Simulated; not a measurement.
Effect of the nuclear size on the berkelium ion Bk10+, [Hg] 5f5 6p2. All-electron calculation, Dirac Kohn-Sham, relativistic LDA (MacDonald-Vosko exchange, VWN5 correlation), spin-unpolarised, spherical densities, finite nucleus; open shells are shared between the two j in proportion to 2j + 1; Fermi nuclear charge, rms radius 5.82 fm. Program: a radial shooting solver on a logarithmic mesh with Libxc functionals. The rms radius is varied about that value; shifts are against it.

rms radius (fm)  total energy shift (eV)  density at nucleus (e/bohr^3)  1s1/2 shift (meV)  2s1/2 shift (meV)  5p1/2 shift (meV)  6s1/2 shift (meV)  6p1/2 shift (meV)  5f7/2 shift (meV)  7s1/2 (empty) shift (meV)
4.6871                              -208                      1.065e+07             -78800             -14000              -14.9              -60.3              -2.16               7.76                      -21.5
5.3559                             -86.8                      9.778e+06             -32800              -5840              -6.24              -25.1             -0.908               3.23                      -8.98
5.8153                                 0                      9.276e+06              0.000              0.000              0.000              0.000              0.000              0.000                      0.000
6.2863                              91.6                      8.823e+06              34700               6160               6.62               26.5              0.967              -3.41                       9.47
6.833                                201                      8.362e+06              76100              13500               14.6               58.1               2.14              -7.49                       20.8

Slopes of the eigenvalues against <r^2> in GHz/fm^2, as finite differences over the two radii next to the reference (eigenvalue slopes, not the field-shift constants of lines): 1s1/2 1510000, 2s1/2 268000, 5p1/2 287, 6s1/2 1150, 6p1/2 41.9, 5f7/2 -148, 7s1/2 (empty) 412.

Run times: 5 timed runs behind this needed 0.16 to 0.17 s of wall time each (median 0.16 s), on one thread (processor not recorded).
